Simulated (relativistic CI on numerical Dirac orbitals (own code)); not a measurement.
Bh: what numerical and physical settings do to a radial Dirac CI calculation

Reference input:

```
atom Bh  Z=107  charge=0  electrons=107
nucleus A=270  rms_radius_fm=5.9733
hamiltonian dirac-coulomb  breit=on  qed=on  c_scale=1
orbitals kli  potential=per-configuration
slater_scale 1
correlation none
mixing on
grid step=0.0125 r_max=323.6
scf mixing=0.4 start=green max_iterations=150 tolerance=2e-08 node_fill=0.05
configurations
  [Rn] 5f14 6d5 7s2
end
```

Computed lowest total energy -41655.70437 Ha, first excitation 12586.4 cm⁻¹, 13 SCF steps. Runs with settings changed; * marks those that are bad on purpose:

```csv
Changed,Outcome,Lowest level,ΔE (Ha),First excitation (cm⁻¹),SCF steps,Message
"grid step 0.04, nuclear radius 7.7653 fm, Breit term off",converged,6d⁵ ⁶S5/2,-32.5,12374.8,13,
"end of the grid at 485.4 bohr, start potential thomas-fermi",converged,6d⁵ ⁶S5/2,1.46e-08,12586.4,12,
end of the grid at 161.8 bohr,converged,6d⁵ ⁶S5/2,-7.28e-12,12586.4,13,
"QED terms off, Breit term off",converged,6d⁵ ⁶S5/2,-114,12392.8,13,
node fill of the KLI weights 50 *,converged,6d⁵ ⁴P5/2,1.86,12314.2,14,
SCF tolerance 0.3 *,converged,6d⁵ ⁶S5/2,0.141,12917.6,4,
```

With so few configurations and no correlation, terms lie too far apart (by 10 to 50 % near neutrality), their order can be wrong, and levels of other configurations are missing.
